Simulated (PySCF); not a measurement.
# Dipole moment and polarisability of `O=C1C=C(C(F)F)C(=O)C1`

C₆H₄F₂O₂.
Geometry (GFN2-xTB, Å), atoms numbered from 1 in this order:
```
atom  x, y, z in Å
O1    -2.419    1.126    1.364
C2    -1.550    0.584    0.741
C3    -0.090    0.848    0.850
C4     0.594    0.084   -0.008
C5     2.081    0.028   -0.202
F6     2.662   -0.659    0.813
F7     2.623    1.269   -0.179
C8    -0.321   -0.780   -0.810
O9     0.011   -1.529   -1.687
C10   -1.719   -0.501   -0.307
H11    0.313    1.570    1.539
H12    2.358   -0.460   -1.149
H13   -2.382   -0.182   -1.114
H14   -2.162   -1.398    0.129
```

Level: PBE0/def2-SVPD (PySCF), static field, nuclei fixed, core orbitals frozen in the response. The polarisability tensor in these axes (au):

```
x   87.84 -5.87 -9.54
y   -5.87 67.92 18.16
z   -9.54 18.16 70.15
```

Question: What are the eigenvalues, a third of the trace, and Δα (Δα² = ½Σ(αi − αj)² over the three pairs)?

Answer: Principal values 50.69, 76.66 and 98.56 au; mean 75.31 au = 11.16 Å³ = 12.42 × 10⁻⁴⁰ C²·m²/J; Δα = 41.50 au (55 % of the mean).

Question: What is the dipole moment, and where does it point?

Answer: (-0.32, -0.01, -0.39) D, 0.51 D in size, pointing from the negative to the positive side. Measured along this direction, the outermost atoms are F6 at the negative end and H13 at the positive end.

Question: Sum over states: ᾱ = Σ f/ω², ω in Eh. What share falls to these 6 lowest TDDFT singlets (eV, f)? 2.89, 0.0000; 3.72, 0.0001; 5.22, 0.0000; 5.72, 0.3123; 5.90, 0.0126; 6.07, 0.0025.

Answer: They add up to 7.39 au, 9.8 % of the 75.31 au; the largest single term is 7.07 au, from the state at 5.72 eV. Terms in order: 0.00, 0.00, 0.00, 7.07, 0.27, 0.05 au. Higher excitations give the rest. The strengths listed sum to 0.328.

Question: Estimate the molar refractivity from the static electronic polarisability.

Answer: Lorentz–Lorenz: R = (4π/3)N_A α = 2.5225 cm³/(mol·Å³) × 11.16 Å³ = 28.1 cm³/mol, in the limit of long wavelengths.

Question: Find the Langevin capture rate constant for H3+ (3.023 u) meeting this molecule (146.018 u), k = 2.342 × 10⁻⁹ cm³/s × √(α in Å³ / reduced mass in u).

Answer: The reduced mass is 2.96 u, so k = 4.55 × 10⁻⁹ cm³/s. The formula leaves out the permanent dipole, which adds to the capture rate.

Question: Give the principal axes and the span of the nuclei along them.

Answer: Largest value along (0.72, -0.45, -0.53), where the nuclei span 5.48 Å; middle along (0.69, 0.54, 0.48), 4.70 Å; least along (-0.07, 0.71, -0.70), 2.07 Å. The response follows the extents in order.

Question: In a dilute gas of rigid molecules at 350 K, how does the orientational term μ²/3kT compare with the electronic polarisability?

Answer: In Gaussian units μ²/3kT = 1.79 Å³ against 11.16 Å³, a ratio of 0.16; the Debye molar polarisation (4π/3)N_A(α + μ²/3kT) is 32.7 cm³/mol, leaving out the vibrational part.

The structure is a single GFN2-xTB conformer in the gas phase; no vibrational or solvent corrections.

Run time: the TDDFT PBE0/def2-SVPD run behind this (14 atoms in its input) took 53 s (wall time) on one thread of Arm Neoverse V2, with a peak memory of 0.95 GiB. The host was shared with other jobs, which can slow a run.
